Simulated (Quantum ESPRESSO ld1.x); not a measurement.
Results of a calculation; reference values are marked as such.
Th, 90 electrons, occupied as [Rn] 7s2 7d2 (not the ground configuration). Code: ld1.x of Quantum ESPRESSO 7.5. Model: Dirac Kohn-Sham, LDA (Slater exchange, Perdew-Zunger correlation), spin-unpolarised, spherical densities, point nucleus; open shells fill j = l - 1/2 first.

Spin-orbit splittings of the eigenvalues, e(l+1/2) - e(l-1/2), with zeta = 2 splitting/(2l+1) and mean radii in bohr:

| shell | occ. | splitting (eV) | zeta (eV) | <r> j=l-1/2 | <r> j=l+1/2 |
|---|---|---|---|---|---|
| 2p | 6 | 3431 | 2288 | 0.04747 | 0.05743 |
| 3p | 6 | 785.8 | 523.9 | 0.1431 | 0.1611 |
| 3d | 10 | 161.3 | 64.51 | 0.1390 | 0.1444 |
| 4p | 6 | 202.8 | 135.2 | 0.3304 | 0.3667 |
| 4d | 10 | 37.50 | 15.00 | 0.3645 | 0.3755 |
| 4f | 14 | 9.561 | 2.732 | 0.3677 | 0.3732 |
| 5p | 6 | 46.79 | 31.19 | 0.7281 | 0.8078 |
| 5d | 10 | 6.874 | 2.750 | 0.9135 | 0.9420 |
| 6p | 6 | 8.218 | 5.479 | 1.697 | 1.906 |
| 6d | 0 | 0.7298 | 0.2919 | 2.647 | 2.745 |
| 7p | 0 | 1.205 | 0.8033 | 4.258 | 4.809 |
| 7d | 2 | 0.07080 | 0.02832 | 8.078 | 8.312 |

Cost: the run behind this took 1 s on one thread (processor not recorded).
